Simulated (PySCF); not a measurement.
Spin-rotation constants: `C1=C[C@H](C=C)C1=O`, C$_{6}$H$_{6}$O

Molfile (atoms numbered from 1):
```
C6H6O
     RDKit          3D

 13 13  0  0  0  0  0  0  0  0999 V2000
    2.1986    0.5650    0.7775 C   0  0  0  0  0  0  0  0  0  0  0  0
    1.0349   -0.0595    0.8120 C   0  0  0  0  0  0  0  0  0  0  0  0
   -0.0416    0.1254   -0.1989 C   0  0  1  0  0  0  0  0  0  0  0  0
   -0.9012   -1.0846   -0.5125 C   0  0  0  0  0  0  0  0  0  0  0  0
   -2.0378   -0.5810   -0.0112 C   0  0  0  0  0  0  0  0  0  0  0  0
   -1.3861    0.6835    0.3759 C   0  0  0  0  0  0  0  0  0  0  0  0
   -1.6981    1.7033    0.9110 O   0  0  0  0  0  0  0  0  0  0  0  0
    2.4533    1.2455   -0.0183 H   0  0  0  0  0  0  0  0  0  0  0  0
    2.9407    0.4263    1.5444 H   0  0  0  0  0  0  0  0  0  0  0  0
    0.7936   -0.7334    1.6239 H   0  0  0  0  0  0  0  0  0  0  0  0
    0.3253    0.6768   -1.0669 H   0  0  0  0  0  0  0  0  0  0  0  0
   -0.6406   -2.0227   -0.9683 H   0  0  0  0  0  0  0  0  0  0  0  0
   -3.0454   -0.9440    0.0779 H   0  0  0  0  0  0  0  0  0  0  0  0
  1  2  2  0
  2  3  1  0
  3  4  1  0
  4  5  2  0
  5  6  1  0
  6  7  2  0
  6  3  1  0
  1  8  1  0
  1  9  1  0
  2 10  1  0
  3 11  1  6
  4 12  1  0
  5 13  1  0
M  END
```

Computed with GIAO B97-2/pcSseg-1 magnetisability, rotational g tensor and spin-rotation constants, non-relativistic, gas phase (PySCF). Geometry: GFN2-xTB.

Task: Give the nuclear spin-rotation constants along the inertial axes (H = +C I·J) beside the isotropic shieldings.

Result: Rotational constants 4.8255, 2.2506, 1.6524 GHz. A star marks the isotopologue with that one atom substituted, in its own axes.
| atom | isotope | Caa (kHz) | Cbb (kHz) | Ccc (kHz) | mean (kHz) | σ (ppm) |
| --- | --- | --- | --- | --- | --- | --- |
| H8 | 1H | -0.453 | -0.246 | 0.130 | -0.190 | 26.3 |
| H9 | 1H | 0.056 | -0.253 | -0.042 | -0.080 | 26.4 |
| H10 | 1H | -0.456 | -0.262 | 0.152 | -0.189 | 26.0 |
| H11 | 1H | -0.457 | -0.279 | 0.109 | -0.209 | 27.7 |
| H12 | 1H | -0.513 | 0.333 | -0.205 | -0.128 | 23.3 |
| H13 | 1H | 0.343 | -0.217 | -0.157 | -0.010 | 25.6 |
| C1 | 13C* | 1.514 | 0.341 | 0.712 | 0.856 | 63.8 |
| C2 | 13C* | 1.617 | 0.393 | 0.795 | 0.935 | 44.9 |
| C3 | 13C* | 1.069 | 0.453 | 0.421 | 0.648 | 113.8 |
| C4 | 13C* | 1.885 | 1.288 | 0.275 | 1.149 | 13.1 |
| C5 | 13C* | 1.709 | 0.975 | 0.355 | 1.013 | 41.3 |
| C6 | 13C* | 2.379 | 0.972 | 0.458 | 1.270 | -2.3 |
| O7 | 17O* | -2.477 | -2.142 | -0.199 | -1.606 | -251.9 |

For the geometry as given, no vibrational averaging.

The PySCF run behind this (13 atoms in its input) needed 28 s of wall time on one thread of Arm Neoverse N1, with a peak memory of 0.73 GiB. The host was shared, so the time is rough.
